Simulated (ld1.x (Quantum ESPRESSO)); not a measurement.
Scattering properties, PAW potential for Tm (Z = 69)

- Element: Tm
- Generator: ld1.x (Quantum ESPRESSO) 7.5
- Type: PAW
- Functional: PBE
- Relativity: scalar-relativistic
- Frozen core: [Kr] 4d10 4f13
- Valence charge: 10
- Reference configuration: 5s2 5p6 5d0 6s2 6p0
- Partial waves: 5s (bound): rcut 2.15, rcutus 2.50 bohr; 6s (bound): rcut 2.15, rcutus 2.50 bohr; 5p (bound): rcut 2.10, rcutus 2.30 bohr; 6p (bound, empty): rcut 2.10, rcutus 2.30 bohr; 5d (bound, empty): rcut 2.20, rcutus 3.00 bohr; 5d channel at 1 Ry: rcut 2.20, rcutus 3.00 bohr
- Local potential: all-electron potential smoothed inside 1.85 bohr (lloc = -1)
- Core correction: a·sin(br)/r model core inside 1.24 bohr
- Augmentation charge: PSQ, inside the norm-conserving radii

The phase is arctan(r·u′/u) with u = r·R(r), unwrapped; energies in Ry, scanned from -6 to 5 Ry. A pole is an energy at which the radial function vanishes at the test radius. The pseudo phase is shifted by a multiple of π to meet the all-electron one at the reference energy, and phase errors are pseudo minus all-electron; the curves can meet again beyond the range given. Levels narrower than the energy grid can be missing from the lists of poles.

**Question.** For each channel, where are the poles, and over which energies does the pseudopotential scatter like the atom?

**Answer.**

```json
{"channel": "s", "radius (bohr)": "3.27", "reference energy (Ry)": "-0.28", "poles, all-electron": "-3.91, 1.30", "poles, pseudo": "-3.91, 1.31", "unbroken range about the reference energy with phases within 0.05 rad": "below 3.5", "phase error 1 Ry above the reference energy (rad)": "+0.000"}
{"channel": "p", "radius (bohr)": "3.27", "reference energy (Ry)": "-0.08", "poles, all-electron": "-1.93, 2.42", "poles, pseudo": "-1.93, 2.38", "unbroken range about the reference energy with phases within 0.05 rad": "below 4.2", "phase error 1 Ry above the reference energy (rad)": "-0.004"}
{"channel": "d", "radius (bohr)": "3.27", "reference energy (Ry)": "-0.06", "poles, all-electron": "0.48, 4.48", "poles, pseudo": "0.47, 2.15", "unbroken range about the reference energy with phases within 0.05 rad": "below 1.5", "phase error 1 Ry above the reference energy (rad)": "-0.000"}
```

The ghost test of this file was not conclusive. Its overlap operator is not positive definite in a basis up to 400 Ry (lowest eigenvalue s -0.01, p -0.19, d -0.21), so the file is unfit for use: the generalised eigenproblem breaks down once the basis is large enough, and its test numbers describe a broken file.

Phases in the s channel:

| E (Ry) | all-electron | pseudo |
| --- | --- | --- |
| -6.00 | 1.438 | 1.438 |
| -5.74 | 1.434 | 1.434 |
| -5.48 | 1.430 | 1.430 |
| -5.22 | 1.426 | 1.426 |
| -4.96 | 1.421 | 1.421 |
| -4.70 | 1.416 | 1.416 |
| -4.44 | 1.409 | 1.409 |
| -4.18 | 1.398 | 1.398 |
| -3.92 | -1.496 | -1.495 |
| -3.66 | -1.737 | -1.737 |
| -3.40 | -1.750 | -1.750 |
| -3.14 | -1.761 | -1.761 |
| -2.88 | -1.773 | -1.773 |
| -2.62 | -1.786 | -1.786 |
| -2.36 | -1.803 | -1.803 |
| -2.10 | -1.823 | -1.823 |
| -1.84 | -1.848 | -1.848 |
| -1.58 | -1.882 | -1.882 |
| -1.32 | -1.930 | -1.930 |
| -1.06 | -2.005 | -2.005 |
| -0.80 | -2.135 | -2.135 |
| -0.54 | -2.407 | -2.407 |
| -0.28 | -3.067 | -3.067 |
| -0.02 | -3.921 | -3.921 |
| 0.24 | -4.325 | -4.325 |
| 0.50 | -4.503 | -4.503 |
| 0.76 | -4.600 | -4.599 |
| 1.02 | -4.662 | -4.662 |
| 1.28 | -4.709 | -4.708 |
| 1.54 | -4.746 | -4.746 |
| 1.80 | -4.780 | -4.779 |
| 2.06 | -4.813 | -4.812 |
| 2.32 | -4.848 | -4.846 |
| 2.58 | -4.889 | -4.886 |
| 2.84 | -4.942 | -4.936 |
| 3.10 | -5.018 | -5.006 |
| 3.36 | -5.144 | -5.119 |
| 3.62 | -5.396 | -5.331 |
| 3.88 | -5.998 | -5.819 |
| 4.14 | -6.873 | -6.679 |
| 4.40 | -7.320 | -7.227 |
| 4.66 | -7.512 | -7.461 |
| 4.92 | -7.613 | -7.580 |

The run behind this took 1.4 s of wall time on one thread (processor not recorded).
